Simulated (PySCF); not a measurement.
A series of derivatives of CO[SiH3]

Parent skeleton `[CH3:1][O:2][SiH3:3]`; one hydrogen on atom 1 is replaced by X. Hydrogens on one atom are averaged.

Theoretical values (PySCF 2.14.0 with density-fitted response routines): coordinates at the GFN2-xTB level, shieldings: GIAO PBE0/pcSseg-1. No solvent model, relativity neglected, one conformer, one averaged value for each set of equivalent atoms.

Shifts are taken against calculated references (same method and geometry level): $^{13}$C, $^{29}$Si, $^{1}$H vs TMS; $^{17}$O vs H2O.

Parent (X = H): C1 54.8, O2 -14.0, Si3 -35.5, H(C1) 3.75, H(Si3) 4.84 ppm. Effects are Δδ = δ(X) − δ(H), positive for deshielding.

(1) Give Δδ (ppm) for X = nPr, OCH3, CH=NMe, OCOCH3, C(S)CH3.

(2) Which position responds most, and to which substituents?

Results:

(1) 
```csv
X,SMILES,C1,O2,Si3,H(C1),H(Si3)
nPr,CCCCO[SiH3],+14.1,+30.4,-2.4,+0.04,+0.05
OCH3,COCO[SiH3],+40.1,+51.2,-4.6,+1.23,+0.08
CH=NMe,C/N=C/CO[SiH3],+17.1,+20.0,-0.4,+0.64,+0.09
OCOCH3,CC(=O)OCO[SiH3],+31.7,+64.7,+2.3,+1.80,-0.01
C(S)CH3,CC(=S)CO[SiH3],+27.4,+37.1,-0.9,+1.24,+0.15
```

(2) O2: from +20.0 ppm with CH=NMe to +64.7 ppm with OCOCH3.

Experimental scales use liquid or dissolved standards, which lie at an offset from isolated H2O (liquid H2O: subtract about 36 ppm).

Timing: 6 timed runs behind this (PBE0/pcSseg-1 NMR shielding; inputs of 9 to 18 atoms) needed 4.3 to 46 s of wall time each (median 11 s), on one thread of AMD EPYC 9R45 or Arm Neoverse N1 (where recorded). Some hosts were shared with other jobs.
